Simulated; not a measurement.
`CB1B[SiH2]1` + NH₃ → `NB1B[SiH2]1` + CH₄ at 600 K and 1 bar (ligand exchange at a B–C bond).

Computed with an electronic-structure code on PBE0-D4/def2-TZVP structures; ΔE is electronic, products minus reactants. CCSD(T)/CBS is the MP2 limit (def2-TZVPP, def2-QZVPP) plus CCSD(T) − MP2 in def2-TZVPP, frozen cores. This one scheme is used for every species. One conformer a species, not always the lowest.

```
      species  CCSD(T)/CBS energy (Eh)  H − E (kJ/mol)  S (J/(mol·K))
`CB1B[SiH2]1`               -380.25191           236.0          418.9
          NH₃                -56.50880           112.4          219.5
`NB1B[SiH2]1`               -396.33626           208.6          403.2
          CH₄                -40.46206           140.4          215.7
```

H − E and S are ideal-gas, rigid-rotor, harmonic terms from PBE0-D4/def2-TZVP, for one conformer and one mirror image of each species. 1 Eh = 2625.50 kJ/mol, R = 8.31446 J/(mol·K).

Q: By hand: ΔE, ΔH, ΔS and ΔG.

A: ΔE = (-396.33626) + (-40.46206) − (-380.25191) − (-56.50880) = -0.03761 Eh = -98.7 kJ/mol. Δ(H − E) = 208.6 + 140.4 − 236.0 − 112.4 = 0.6, so ΔH = -98.1 kJ/mol. ΔS = 403.2 + 215.7 − 418.9 − 219.5 = -19.5 J/(mol·K). ΔG = -98.1 − 600 × (-19.5)/1000 = -86.4 kJ/mol.

Q: By hand: the equilibrium constant, and the temperature at which ΔG would vanish if ΔH and ΔS stayed fixed.

A: log₁₀ K = −ΔG/(RT ln 10) = 7.5. ΔG = 0 at ΔH/ΔS = 5031 K, far beyond where these terms or the molecules hold.

ΔH outweighs TΔS. A doubt of 5 kJ/mol in ΔE shifts log₁₀ K by 0.4 here. Other conformers and mirror images would add mixing entropy, several J/(mol·K) or more a flexible species. These are equilibria of isolated gas molecules and say nothing of rates. Largest T1 diagnostic: 0.015 (customary marks: 0.02 for closed shells, 0.045 for open ones).

Wall-clock times of runs on species here (4 to 10 atoms): PBE0-D4/def2-TZVPP single point (4 runs), 0.25 to 2.8 s each; CCSD(T)/def2-QZVPP single point (2 runs), 4.8 to 10 s each; PBE0-D4/def2-TZVP relaxation (4 runs), 0.85 to 30 s each; MP2/def2-QZVPP single point (2 runs), 18 to 21 s each; CCSD(T)/def2-TZVPP single point (4 runs), 0.55 to 56 s each; PBE0-D4/def2-TZVP vibrational analysis (4 runs), 1.7 s to 2 min each. They ran on 2 threads of AMD EPYC 7R13 or Arm Neoverse V2 (where recorded). Some hosts were shared, and the program was a development build.
